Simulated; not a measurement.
The gradient vanishes at this geometry of TiI4 (point group D4h).

```xyz
5

Ti     0.0000     0.0000     0.0015
I      2.6462     0.0000    -0.0003
I      0.0000     2.6462    -0.0004
I     -2.6462     0.0000    -0.0003
I      0.0000    -2.6462    -0.0004
```
Charge 0, spin multiplicity 1.

Task: A frequency calculation with B3LYP (VWN5)/def2-TZVP with def2 ECPs, restricted as run follows. What does it show?

Result: First-order saddle, 51i cm⁻¹. Vibrational wavenumbers (cm⁻¹): 51i, 71, 79, 79, 95, 112, 151, 282, 282. The lowest imaginary mode moves mainly I2, I3, I4, I5. Stepping along it and relaxing lowers the energy by 50.2 kcal/mol: the bonds are kept, in a shape that is tetrahedral (that point against this one: I–Ti 2.56 against 2.65 Å; sorted bond angles differing by up to 70°), and the point group is then Td (minimum).
